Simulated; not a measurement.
Question: Charge is removed step by step from the 4s1/2 level of Kr, starting from [Kr]. Level of theory: Dirac Kohn-Sham, PBE, spin-unpolarised, spherical densities, finite nucleus; Fermi nuclear charge, rms radius 4.1884 fm (a radial shooting solver on a logarithmic mesh with Libxc functionals). At the starting occupation the eigenvalue is -23.040 eV. Estimate the energy to remove one whole electron from this level, the eigenvalue at the end, and how far E(n) bends from a straight line.

Answer: Delta-SCF 28.791 eV; final eigenvalue -34.761 eV; the deviation from the straight line is -1.466 eV at 0.5 electron removed, the largest on the grid computed. Slater's transition state (half an electron removed) gives 28.736 eV. Integrating minus the eigenvalue over the occupation (Janak's theorem) gives 28.791 eV. The mean slope of the eigenvalue, de/dn, is 11.7 eV per electron.

Time and hardware: 11 timed runs behind this needed 0.13 s of wall time each, on one thread (processor not recorded).
